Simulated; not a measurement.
Results of a calculation; reference values are marked as such.
Numerical settings for neutral francium, [Rn] 7s1. Level of theory: scalar-relativistic Kohn-Sham, PBE, spin-polarised, spherical densities, finite nucleus; open shells are filled with parallel spins first (spin-orbit coupling, left out, can overturn this in heavy ions); Fermi nuclear charge, rms radius 5.6951 fm (a radial shooting solver on a logarithmic mesh with Libxc functionals). The defaults (mesh step 0.008 in ln r, mesh end at 40 bohr or more with all orbitals vanishing there, Anderson mixing 0.5 over 9 steps, residual threshold near 1e-9 with the energy settled to 1e-9 hartree or 1e-11 of itself, here a cap of 71 iterations) give E = -24248.405 hartree and 7s at -2.354 eV in 15 iterations. Run on one thread of a shared host, so times are rough (Intel(R) Xeon(R) 6975P-C): 0.26 s of CPU time, 0.26 s wall, 15 iterations on 2440 mesh points. Changes against that run (0 stands for a change within the tolerance of the run):

| setting | iterations | converged | E (mhartree) | e(7s) (meV) | CPU (s) |
|---|---|---|---|---|---|
| mesh step in ln r 0.2 | 4 | no | diverged | - | 0.01 |
| mesh step in ln r 0.03 | 14 | yes | +0.00678 | 0 | 0.07 |
| mesh step in ln r 0.02 | 14 | yes | +0.000948 | 0 | 0.11 |
| mesh end (bohr) 1 | 14 | level above zero | +5.28e+05 | +2.29e+06 | 0.22 |
| mesh end (bohr) 3 | 14 | level above zero | +4.8e+03 | +7.18e+04 | 0.2 |
| residual threshold 1e-16 | 71 | no | 0 | 0 | 0.52 |
| residual threshold 0.01 | 10 | yes | 0 | +0.194 | 0.19 |
| mixing 2.5 | 18 | yes | 0 | 0 | 0.29 |
| linear mixing, mixing 0.5 | 30 | yes | 0 | 0 | 0.42 |
| linear mixing, mixing 1 | 71 | no | +5.3e+05 | -9.03e+05 | 4.6 |
| mixing history 3 | 17 | yes | 0 | 0 | 0.28 |
| iteration cap 5 | 5 | no | +0.741 | +32.2 | 0.1 |

Settled on a wrong energy, with an occupied level pushed above zero by the early mesh end: mesh end (bohr) 1 (+528 hartree); mesh end (bohr) 3 (+4.8 hartree). Apart from these: no run marked as converged misses the energy by more than 1 mhartree. A mesh that ends early acts as a hard wall.
